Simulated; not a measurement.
Reactions of C$_{2}$H$_{4}$BN, SMILES `C#CBN`.

Isolated molecules relaxed with PBE0-D4/def2-TZVP; ΔE leaves out vibrations. CBS: MP2 limit from def2 TZ/QZ plus the TZ coupled-cluster correction, frozen cores. This one scheme is used for every species. Functionals use def2-TZVPP. def2 core potentials past Kr. For Ge, In, Se outer-core shells are correlated without core-valence functions, which leaves a few kJ/mol of doubt a bond. Scalar relativity is left out up to krypton. Each species was taken in one conformer, which may not be the lowest. Close contacts that the SMILES don't draw, and that count in the energies: H···Si 1.63 Å in `O[SiH]1C[SiH2]1`.

```tsv
reaction	CCSD(T)/CBS(def2) (eV)
`C#CBN` → `BC#CN`	1.80
`C#CBN` + `O[SiH]1C[SiH2]1` → `BC#C` + `N[Si]1(O)C[SiH2]1`	0.62
`C#CBN` → `CB1C=N1`	?
`C#CBN` + `C[SiH2][GeH2][OH]` → `C#CB[SiH2]C` + `[NH2][GeH2][OH]`	1.61
`C#CBN` + `N[SiH2][InH2]` → `NB[SiH2]N` + `C#[C][InH2]`	0.65
`C#CBN` + H₂Se → `NB[SeH]` + acetylene	-0.13
`C#CBN` + `CC[SiH2][SeH]` → `NB[SiH2][SeH]` + `C#CCC`	0.82
`C#CBN` + `[SH][GeH3]` → `NB[S][GeH3]` + acetylene	-0.19
`C#CBN` + dimethylamine → `CN(C)BN` + acetylene	?
`C#CBN` → `BC1C=N1`	?
```

Problem. Fill in the missing values. (Estimate.)

Solution. The program gave: `C#CBN` → `CB1C=N1`: +0.77 eV; `C#CBN` + dimethylamine → `CN(C)BN` + acetylene: -0.50 eV; `C#CBN` → `BC1C=N1`: +2.68 eV.

Largest T1 diagnostic: 0.015, for `BC#CN`.

Wall times of runs on species here (3 to 14 atoms): PBE0-D4/def2-TZVPP single point (23 runs), 0.4 to 11 s each; PBE0-D4/def2-TZVP vibrational analysis (18 runs), 4.5 s to 5.6 min each. They ran on 2 to 4 threads of various AMD EPYC, Arm Neoverse and Intel Xeon processors (where recorded). Some hosts were shared, so the times are rough. The program was a development build.
